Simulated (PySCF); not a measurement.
C3H5, charge +1, singlet, at a GFN2-xTB geometry (a state made from the parent by changing its charge). Base run: BLYP/6-31G** (PySCF).

The PySCF input:
```python
from pyscf import gto, scf, dft

mol = gto.M(
    atom='''
C     1.336129   -0.092152    0.221863
C     0.099879   -0.009143    0.014878
C    -1.262775    0.073359   -0.214532
H     1.854680   -1.016558    0.466143
H     2.036229    0.737933    0.185093
H    -1.530361    1.143100   -0.232906
H    -1.560382   -0.358419   -1.174212
H    -1.839570   -0.338437    0.622630
''',
    basis='6-31g**',
    charge=1,
    spin=0,
    verbose=4,
)

mf = dft.RKS(mol)
mf.xc = 'blyp'
mf.kernel()
```

Each row names what was changed in the base input (with any setting that the change needs).

| change | ΔE vs base (µEh) | SCF cycles | outcome |
|---|---|---|---|
| base | 0.0 | 9 | converged |
| conv_tol_grad = 1e-7 | 0.0 | 12 | converged |
| diis = off; damp = 0.3 (with mf.diis_start_cycle = 200; with mf.max_cycle = 150) | - | 150 | not converged |
| diis_space = 2 | - | 50 | not converged |
| level_shift = 0.5 (with mf.max_cycle = 100) | 0.0 | 17 | converged |
| level_shift = 1.0 (with mf.max_cycle = 100) | 0.0 | 34 | converged |
| init_guess = mod_huckel | 0.0 | 13 | converged |
| level_shift = 0.1 (with mf.max_cycle = 100) | 0.0 | 10 | converged |
| diis = off; damp = 0.6 (with mf.diis_start_cycle = 200; with mf.max_cycle = 150) | 0.0 | 16 | converged |
| conv_tol = 1e-4 | 4.8 | 6 | converged |
| init_guess = vsap | 0.0 | 10 | converged |
| init_guess = 1e | 0.0 | 14 | converged |
| DIIS = ADIIS | 0.0 | 26 | converged |
